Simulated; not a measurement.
Values are calculated unless marked as measured or tabulated.
Md2.75+, 98.25 electrons, occupied as [Hg] 5f(up 6.5, down 6.5) 6p(up 3, down 2.25) (fractional occupations, a model configuration). Code: a radial shooting solver on a logarithmic mesh with Libxc functionals. Model: scalar-relativistic Kohn-Sham, r2SCAN, spin-polarised, spherical densities, finite nucleus; meta-GGA in the generalised Kohn-Sham scheme; Fermi nuclear charge, rms radius 5.89 fm (estimated from 0.836 A^(1/3) + 0.57 fm).

Unscreened Slater integrals over Kohn-Sham orbitals (eV). They are taken over the spin-up orbitals.

\begin{tabular}{lr}
integral & value \\ \hline
F0(5f,5f) & 23.534 \\
F2(5f,5f) & 11.591 \\
F4(5f,5f) & 7.5480 \\
F6(5f,5f) & 5.5364 \\
F0(5f,6p) & 18.129 \\
F2(5f,6p) & 7.7889 \\
G2(5f,6p) & 4.9251 \\
G4(5f,6p) & 3.6493 \\
F0(5f,6s) & 21.178 \\
G3(5f,6s) & 6.4094 \\
F0(6p,6p) & 15.894 \\
F2(6p,6p) & 8.7100 \\
F0(6p,6s) & 17.467 \\
G1(6p,6s) & 10.650 \\
F0(6s,6s) & 19.892 \\
\end{tabular}

Derived for the open shells (J is the average intra-shell exchange parameter used in DFT+U). 5f: F4/F2 = 0.651, F6/F2 = 0.478, J = (286 F2 + 195 F4 + 250 F6)/6435 = 0.9590 eV. 6p: J = F2/5 = 1.742 eV.

Time and hardware: the run behind this took 0.42 s of wall time on one thread (processor not recorded).
